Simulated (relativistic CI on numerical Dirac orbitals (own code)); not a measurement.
## Electric-dipole transitions in Mt CII

These numbers are calculated, not measured: Dirac-Coulomb-Breit CI, separate exchange-only KLI orbitals for each configuration, QED by a radiative potential, unscaled Slater integrals (own radial code, finite nucleus).

Configuration list (outside the closed core 1s2): 2s2 2p4, 2s 2p5, 2p6, 2s2 2p3 3s, 2s2 2p3 3p, 2s2 2p3 3d, 2p5 3s, 2p5 3p, 2s 2p4 3s, 2p5 3d, 2s 2p4 3p, 2s2 2p3 4s, 2s2 2p3 4p, 2s2 2p2 3s2, 2s 2p4 3d, 2s2 2p3 4d. Levels of other configurations are missing.

| λ vac (Å) | Lower | Upper | A (s⁻¹) | gf | Branching (%) |
| --- | --- | --- | --- | --- | --- |
| 0.4034 | 2s2 2p4 3P_2 [1] | 2s2 2p3 3d 3P°_1 [84] | 1.03e+16 | 7.52e-01 | 85.4 |
| 0.4035 | 2s2 2p4 3P_2 [1] | 2s2 2p3 3d 3D°_2 [83] | 1.01e+16 | 1.23e+00 | 94.4 |
| 0.4035 | 2s2 2p4 1S_0 [2] | 2s2 2p3 3d 3D°_1 [86] | 1.05e+16 | 7.70e-01 | 94.8 |
| 0.4036 | 2s2 2p4 3P_2 [1] | 2s2 2p3 3d 3F°_3 [82] | 9.49e+15 | 1.62e+00 | 95.4 |
| 0.4320 | 2s2 2p4 3P_2 [1] | 2s2 2p3 4d 3D°_3 [65] | 3.95e+15 | 7.74e-01 | 84.0 |
| 0.4371 | 2s2 2p4 3P_2 [1] | 2s 2p4 3p 3D°_3 [47] | 3.26e+15 | 6.53e-01 | 92.4 |
| 0.5676 | 2s2 2p4 3P_1 [3] | 2s2 2p3 3d 3P°_2 [111] | 3.45e+15 | 8.32e-01 | 83.1 |
| 0.5681 | 2s2 2p4 1D_2 [4] | 2s2 2p3 3d 3F°_3 [110] | 4.61e+15 | 1.56e+00 | 99.8 |
| 0.5686 | 2s 2p5 3P°_2 [5] | 2s 2p4 3d 3D_3 [127] | 5.67e+15 | 1.92e+00 | 81.2 |
| 0.5698 | 2s2 2p4 3P_1 [3] | 2s2 2p3 3d 3S°_1 [98] | 7.70e+15 | 1.12e+00 | 75.9 |
| 0.5700 | 2s2 2p4 1D_2 [4] | 2s2 2p3 3d 1D°_2 [100] | 9.57e+15 | 2.33e+00 | 98.6 |
| 0.5700 | 2s2 2p4 1D_2 [4] | 2s2 2p3 3d 1F°_3 [99] | 9.20e+15 | 3.14e+00 | 99.6 |
| 0.5700 | 2s2 2p4 3P_1 [3] | 2s2 2p3 3d 3D°_2 [97] | 9.16e+15 | 2.23e+00 | 97.5 |
| 0.5707 | 2s2 2p4 3P_2 [1] | 2s2 2p3 3d 3D°_3 [25] | 1.17e+16 | 3.98e+00 | 100.0 |
| 0.5712 | 2s2 2p4 3P_2 [1] | 2s2 2p3 3d 3D°_2 [24] | 5.16e+15 | 1.26e+00 | 99.9 |
| 0.5716 | 2s 2p5 1P°_1 [6] | 2s 2p4 3d 1D_2 [130] | 1.12e+16 | 2.74e+00 | 84.8 |
| 0.5721 | 2s 2p5 1P°_1 [6] | 2s 2p4 3d 1P_1 [129] | 7.74e+15 | 1.14e+00 | 84.8 |
| 0.5723 | 2s 2p5 3P°_2 [5] | 2s 2p4 3d 3P_2 [124] | 9.44e+15 | 2.32e+00 | 89.7 |
| 0.5728 | 2s 2p5 3P°_2 [5] | 2s 2p4 3d 3D_3 [122] | 6.92e+15 | 2.38e+00 | 94.9 |
| 0.5730 | 2s2 2p4 1S_0 [2] | 2s2 2p3 3d 1P°_1 [26] | 7.25e+15 | 1.07e+00 | 91.1 |
| 1.1875 | 2s2 2p4 3P_2 [1] | 2s 2p5 1P°_1 [6] | 1.16e+15 | 7.36e-01 | 72.6 |
| 1.1905 | 2s2 2p3 3s 3P°_2 [7] | 2s 2p4 3s 3P_2 [48] | 9.13e+14 | 9.70e-01 | 67.9 |
| 1.1930 | 2s2 2p3 3p 3D_3 [15] | 2s 2p4 3p 3D°_3 [104] | 1.05e+15 | 1.57e+00 | 43.0 |
| 1.1937 | 2s2 2p3 3p 3D_2 [9] | 2s 2p4 3p 3D°_2 [61] | 1.13e+15 | 1.21e+00 | 37.7 |
| 1.2057 | 2s2 2p4 3P_2 [1] | 2s 2p5 3P°_2 [5] | 6.66e+14 | 7.25e-01 | 100.0 |
| 1.6020 | 2s2 2p3 3p 3D_3 [15] | 2s2 2p3 4d 3F°_4 [63] | 7.41e+14 | 2.57e+00 | 98.5 |
| 1.6101 | 2s2 2p3 3p 3P_2 [17] | 2s2 2p3 4d 3D°_3 [65] | 6.02e+14 | 1.64e+00 | 12.8 |
| 4.1521 | 2s2 2p3 3s 3P°_2 [7] | 2s2 2p3 3p 3D_3 [15] | 1.05e+14 | 1.90e+00 | 89.9 |
| 4.1850 | 2s2 2p3 3p 3D_2 [9] | 2s2 2p3 3d 3F°_3 [20] | 7.52e+13 | 1.38e+00 | 17.2 |
| 10.141 | 2s2 2p3 4s 3P°_2 [27] | 2s2 2p3 4p 3D_3 [50] | 2.49e+13 | 2.69e+00 | 13.4 |

Terms are leading LS components. Brackets give the number of a level in order of energy, since labels repeat. The list gives strong lines, with weight on those to low levels, without lines whose two gauges differ by over a factor of 2.5, among the lowest 149 of 307 levels, so that lines to higher ones, which can be the strongest, are missing. Levels whose partners in the same complex of configurations lie outside the list can be far off, and so can their lines. Rates are taken at the computed energies, electric ones in the length gauge.

At this charge energies of transitions that change n are usually good to better than 1 %, and those within a shell (Δn = 0) to a few per cent.

LS names give the leading component of a level, which can be under half, so a name can repeat, a term be missing and a line seem to break the LS rules.

Timing: the calculation behind this took 0.68 s of wall time on one thread (processor not recorded).
